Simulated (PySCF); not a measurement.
NICS in isomers of C5H8N2O2Si.

Probes without a nucleus sit at each ring's centroid and 1 Å off its mean plane on both sides; NICS is minus the shielding there, NICSzz its component along the normal. Level: GIAO PBE0/pcSseg-1 (PySCF, non-relativistic, gas phase) on the GFN2-xTB geometries, one conformer each. Atom numbers follow the mapped SMILES.

Task: Order these rings by mean NICS(1)zz, lowest (most negative) first (ppm).
A. ring C3–N4–C5–N9–O10 in `[CH2:1]=[CH:2][c:3]1[n:4][c:5]([CH2:6][O:7][SiH3:8])[n:9][o:10]1`
B. ring C5–C6–N7–C8–N9 in `[CH3:1][O:2][C:3](=[O:4])[c:5]1[cH:6][n:7][cH:8][n:9]1[SiH3:10]`
C. ring C4–C5–Si6–O10 in `[N:1]#[C:2][CH2:3][C@@H:4]1[CH2:5][Si@@H:6]([C:7]([NH2:8])=[O:9])[O:10]1`
D. ring C4–N5–C6–N9–O10 in `[CH2:1]=[CH:2][CH2:3][c:4]1[n:5][c:6]([O:7][SiH3:8])[n:9][o:10]1`
E. ring C3–N4–C5–N9–O10 in `[CH2:1]=[CH:2][c:3]1[n:4][c:5]([O:6][CH2:7][SiH3:8])[n:9][o:10]1`

Result: B (-28.8), A (-25.2), D (-22.9), E (-21.6), C (2.6).

```tsv
SMILES	ring	NICS(0)	NICS(1)	NICS(1)zz	HOMA	rms pucker (Å)	ring atoms with four or more neighbours
COC(=O)c1cncn1[SiH3]	5-membered ring with 2 N; formal bonds all aromatic	-11.1	-11.2	-28.8	0.96	0.00	0
C=Cc1nc(CO[SiH3])no1	5-membered ring with 2 N and O; formal bonds all aromatic	-10.1	-10.2	-25.2	0.64	0.00	0
C=CCc1nc(O[SiH3])no1	5-membered ring with 2 N and O; formal bonds all aromatic	-10.4	-9.5	-22.9	0.63	0.00	0
C=Cc1nc(OC[SiH3])no1	5-membered ring with 2 N and O; formal bonds all aromatic	-9.8	-9.2	-21.6	0.62	0.00	0
N#CC[C@@H]1C[Si@@H](C(N)=O)O1	4-membered ring with O and Si; formal bonds all single	-2.1	-0.5	2.6	–	0.06	3
```

NICS(0) gives another order. The isotropic NICS(1) gives the same order. Over the 4 rings with a HOMA value its correlation coefficient with NICS(1)zz is -0.90. HOMA uses Krygowski's 1993 parameters; it is left out where a ring has a four-coordinate atom, a triple bond, no multiple bond or a kind of bond without parameters. NICS(1) and NICS(1)zz are means over the two faces.

Run times: 5 timed runs behind this (PBE0/pcSseg-1 NMR shielding; inputs of 18 atoms) took 44 s to 2.2 min of wall time each (median 82 s), on one thread of various Arm Neoverse and Intel Xeon processors. The hosts were shared, so the times are rough.
